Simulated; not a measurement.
The structure below was handed to an optimiser as a first guess. SiCl(OH)3, start shape: seesaw, trans Cl/O.

```xyz
8

Si    -0.3527    -0.4206     0.2243
Cl    -0.3527    -0.4206     2.3155
O     -0.3527    -0.4206    -1.5135
H      0.5264    -0.4206    -1.9235
O      1.3851    -0.4206     0.2243
H      1.7950    -0.4206     1.1034
O     -1.2216     1.0844     0.2243
H     -1.4266     1.4394    -0.6548
```
Charge 0, spin multiplicity 1.

Method: PBE0-D3(BJ)/def2-TZVP, restricted.

After 16 energy evaluations the energy has fallen by 67.0 kcal/mol and the intended bonds are there, in a shape that is tetrahedral. The end point (C1): minimum.

Final distances Si1–Cl2 2.042 Å, Si1–O3 1.623 Å, Si1–O5 1.629 Å, Si1–O7 1.621 Å; angles at Si1 105, 107, 108, 108, 113, 115°.

Another start of this set ends 0.47 kcal/mol lower at this level (tetrahedral; that end against this one: another conformation, Cl–Si–O–H torsions 54° against 42/80/162°; C3). Bonds are judged by distance (1.2 times the sum of covalent radii, 1.32 for bridging hydrogen, 1.5 where pieces are held stiffly; atoms across a flat four-ring of two O, N, S or halogen bridges, and doubly bridged s-block atoms, are not joined).

The first relaxation and Hessian took about 10 core-minutes (a rough figure).
